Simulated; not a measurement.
Program: an electronic-structure code.

C2H8GeSi (`C[CH]1[SiH2][GeH2]1`). The species carries charge 0 and has multiplicity 1. The structure was optimised at the PBE0-D4/def2-TZVP level.

```xyz
12

C    -1.433    0.179    0.702
C    -0.039   -0.363    0.467
Si    0.546   -0.887   -1.250
Ge    1.455    0.870   -0.078
H    -1.502    0.717    1.652
H    -2.176   -0.625    0.720
H    -1.733    0.875   -0.086
H     0.301   -1.042    1.251
H    -0.389   -0.597   -2.365
H     1.221   -2.200   -1.394
H     1.012    2.306   -0.369
H     2.737    0.769    0.750
```

Question: What is the dipole moment at ωB97M-V/def2-TZVPP? (Best estimate.)

Answer: The calculation gave: 0.49 D, with components (-0.30, -0.23, 0.30) D in this frame, pointing from negative to positive charge.

Question: And with PBE, r2SCAN, B3LYP? (Best estimate.)

Answer: The calculation gave: PBE 0.64 D, r2SCAN 0.65 D, B3LYP 0.54 D.

Question: Give the Mulliken charges with ωB97M-V, PBE, r2SCAN in def2-TZVPP. (An estimate is asked.)

Answer: The calculation gave: 
| atom | ωB97M-V | PBE | r2SCAN |
| --- | --- | --- | --- |
| C1 | -0.28 | -0.23 | -0.10 |
| C2 | -0.36 | -0.20 | -0.25 |
| Si3 | 0.14 | 0.12 | 0.22 |
| Ge4 | 0.00 | 0.05 | 0.02 |
| H5 | 0.11 | 0.09 | 0.05 |
| H6 | 0.11 | 0.09 | 0.05 |
| H7 | 0.09 | 0.08 | 0.04 |
| H8 | 0.14 | 0.10 | 0.09 |
| H9 | -0.01 | -0.05 | -0.06 |
| H10 | -0.02 | -0.05 | -0.07 |
| H11 | 0.03 | 0.00 | 0.00 |
| H12 | 0.03 | 0.00 | 0.00 |

B3LYP here is the variant with VWN-RPA as its local correlation; programs differ in this.

Wall times of runs on this molecule (12 atoms): PBE0-D4/def2-TZVPP single point, 2.3 s; wB97M-V/def2-TZVPP single point, 7.5 s; PBE0-D4/def2-TZVP relaxation, 18 s. They ran on 4 threads of Intel Xeon 6975P-C. The hosts were shared, and the program was a development build.
